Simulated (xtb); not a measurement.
C6H5, charge +2, quartet, geometry from GFN2-xTB of the parent state (a state made from the parent by changing its charge; the spin is typed, not shown lowest).

The xtb input:
```
$ xtb mol.xyz --gfn 1 --chrg 2 --uhf 3 --json

# file mol.xyz
11

C     -1.20625571     0.30686346     0.01768822
C     -0.47037511     1.40125300     0.00954867
C      0.89466640     1.01448359    -0.01054969
C      1.25177523    -0.31844333    -0.01835571
C      0.30117292    -1.31869719    -0.00698579
C     -1.08274824    -1.00614870     0.01322593
H     -0.76997613     2.43505510     0.01592288
H      1.62193312     1.81476787    -0.01917587
H      2.30089124    -0.58533149    -0.03373968
H      0.55764352    -2.36923774    -0.01278488
H     -1.83990468    -1.77111870     0.02234774
```

Give the partial charges in atom order at the level GFN1-xTB (xtb).

C1 0.16, C2 0.18, C3 0.16, C4 0.15, C5 0.16, C6 0.18, H7 0.21, H8 0.19, H9 0.20, H10 0.19, H11 0.21

What total energy does GFN1-xTB give?

-13.883249 Ha
